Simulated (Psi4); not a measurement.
Here is a job for Psi4.
```
memory 2 GB

molecule mol {
1 1
O     0.070940    0.002888    0.031336
H    -0.025127    0.805022   -0.529842
H     0.027376   -0.824717   -0.498515
H    -0.569771   -0.003407    0.777672
}

set {
  basis def2-sv(p)
  reference rhf
}

energy('scf')
print_variables()
```

### Question
What does this run give for the number of basis functions, nuclear repulsion energy, total energy?

### Answer

| Property | Value |
|---|---|
| number of basis functions | 20 |
| nuclear repulsion energy | 13.8848 Eh |
| total energy | -76.210711 Ha |
